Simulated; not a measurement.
Consider the formal exchange of groups at a C–B bond: `BCC(B)O` + SiH₄ → `BCC(O)[SiH3]` + BH₃.

Computed with an electronic-structure code on PBE0-D4/def2-TZVP structures; ΔE is electronic, products minus reactants. CCSD(T)/CBS adds triple-zeta CCSD(T) − MP2 to the extrapolated MP2 energy (def2 sets, frozen cores). This one scheme is used for every species. DFT in def2-TZVPP. One conformer a species, not always the lowest.

**Question.** Is it downhill or uphill in electronic energy at CCSD(T)/CBS, and by how much? (An estimate is asked.)

**Answer.** The calculation gave: Uphill: ΔE = +22.3 kJ/mol.

**Question.** What do these levels give: PBE0-D4, B2PLYP, PBE, r2SCAN, SCS-MP2/def2-TZVPP, MP2/def2-QZVPP? (Best estimate.)

**Answer.** Computed: PBE0-D4 28.2, B2PLYP 25.1, PBE 33.1, r2SCAN 30.1, SCS-MP2/def2-TZVPP 19.9, MP2/def2-QZVPP 21.0 kJ/mol.

Largest T1 diagnostic among the species: 0.011.

The D4 term adds −4.1 kJ/mol with B3LYP and −2.4 kJ/mol with PBE0; it sums over pairs of atoms, weighted by their polarisabilities, and B3LYP, whose exchange is more repulsive, gets the larger term.

B3LYP here is the variant with VWN-RPA as its local correlation; programs differ in this.

Wall-clock times of runs on species here (4 to 14 atoms): PBE0-D4/def2-TZVPP single point (4 runs), 0.45 to 4.5 s each; CCSD(T)/def2-TZVPP single point (4 runs), 0.85 s to 5.7 min each. They ran on 2 to 4 threads of Arm Neoverse V1 or Arm Neoverse V2 (where recorded). Some hosts were shared, so the times are rough. The program was a development build.
